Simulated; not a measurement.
Hs IV, 105 electrons, occupied as [Rn] 5f14 6d4 7s1.

All-electron calculation, scalar-relativistic Kohn-Sham, PBE, spin-polarised, spherical densities, point nucleus; open shells are filled with parallel spins first (spin-orbit coupling, left out, can overturn this in heavy ions). Program: a radial shooting solver on a logarithmic mesh with Libxc functionals.

Energy parts (hartree):
| part | energy |
|---|---|
| total | -42623.0007 |
| kinetic | 55471.8761 |
| electron-nucleus | -112676.3477 |
| Hartree | 15218.3383 |
| exchange-correlation | -636.8674 |

Orbitals (lengths in bohr, moments of r in powers of bohr; r(max) is where P^2 peaks):
| orbital | occ. | eigenvalue (hartree) | r(max) |
|---|---|---|---|
| 1s up | 1 | -6438.250 | 0.005744 |
| 1s down | 1 | -6438.249 | 0.005744 |
| 2s up | 1 | -1288.503 | 0.03662 |
| 2s down | 1 | -1288.498 | 0.03662 |
| 2p up | 3 | -986.8837 | 0.03347 |
| 2p down | 3 | -986.8791 | 0.03347 |
| 3s up | 1 | -342.2742 | 0.1055 |
| 3s down | 1 | -342.2723 | 0.1055 |
| 3p up | 3 | -261.5011 | 0.1133 |
| 3p down | 3 | -261.4991 | 0.1133 |
| 3d up | 5 | -209.8244 | 0.09361 |
| 3d down | 5 | -209.8210 | 0.09361 |
| 4s up | 1 | -96.36558 | 0.2340 |
| 4s down | 1 | -96.36131 | 0.2340 |
| 4p up | 3 | -70.25293 | 0.2598 |
| 4p down | 3 | -70.24902 | 0.2598 |
| 4d up | 5 | -50.56674 | 0.2624 |
| 4d down | 5 | -50.56208 | 0.2624 |
| 4f up | 7 | -31.72776 | 0.2220 |
| 4f down | 7 | -31.72334 | 0.2220 |
| 5s up | 1 | -24.77594 | 0.4692 |
| 5s down | 1 | -24.76593 | 0.4692 |
| 5p up | 3 | -16.21424 | 0.5347 |
| 5p down | 3 | -16.20549 | 0.5348 |
| 5d up | 5 | -9.18972 | 0.5904 |
| 5d down | 5 | -9.18075 | 0.5904 |
| 6s up | 1 | -5.06480 | 0.9504 |
| 6s down | 1 | -5.02062 | 0.9477 |
| 6p up | 3 | -2.91660 | 1.161 |
| 6p down | 3 | -2.82916 | 1.152 |
| 5f up | 7 | -2.75287 | 0.6698 |
| 5f down | 7 | -2.73125 | 0.6692 |
| 6d up | 4 | -1.29878 | 1.540 |
| 7s up | 1 | -1.27802 | 2.147 |
| 6d down | 0 | -1.17143 | 1.517 |
| 7s down | 0 | -1.15296 | 2.163 |

The highest occupied level is 7s up at -34.777 eV. Summed over all electrons, <r^2> = 54.84 bohr^2, which gives a Langevin (diamagnetic) susceptibility term of -43.4 x 10^-6 cm^3/mol. Spin moment in Bohr magnetons: 5.

Timing: the run behind this took 0.53 s on one thread (processor not recorded).
